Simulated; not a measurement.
Results of a calculation; reference values are marked as such.
All-electron atom: Yb4+ in [Xe] 4f10 5d2 (not the ground configuration). Level of theory: scalar-relativistic Kohn-Sham, PBEsol, spin-polarised, spherical densities, finite nucleus; open shells are filled with parallel spins first (spin-orbit coupling, left out, can overturn this in heavy ions); Fermi nuclear charge, rms radius 5.3108 fm (a radial shooting solver on a logarithmic mesh with Libxc functionals).

Radial electron density D(r) = 4 pi r^2 rho(r):

r (bohr)  D(r) (e/bohr)   spin D(r)
0.001118          7.168  -0.0000519
0.001502          11.30  -0.0000814
0.00202           17.48   -0.000125
0.002716          26.35   -0.000187
0.003651          38.42   -0.000271
0.004909          53.54   -0.000375
0.0066            70.28   -0.000494
0.008874          85.34   -0.000622
0.01193           94.02   -0.000773
0.01604           93.16    -0.00101
0.02157           86.19    -0.00138
0.029             85.33    -0.00128
0.03867           100.6     0.00219
0.05199           122.8      0.0178
0.0699            123.3      0.0616
0.09398           102.0       0.155
0.1264            101.0       0.352
0.1699            114.7       0.870
0.2284            86.91        2.21
0.3071            54.54        4.59
0.4129            62.86        6.60
0.5551            54.74        6.15
0.7463            28.13        4.01
1.003             16.24        2.51
1.338             10.38        1.95
1.799             4.093        1.32
2.419            0.8989       0.514
3.252            0.1112      0.0929
4.373          0.006220     0.00601

D(r) has 4 maxima, at r = 0.0135, 0.0605, 0.169, 0.451 bohr, and minima at 0.0257, 0.109, 0.322 bohr, inside which lie 1.91, 11.06, 29.65 electrons.

Cost: the calculation behind this took 0.36 s of wall time on one thread (processor not recorded).
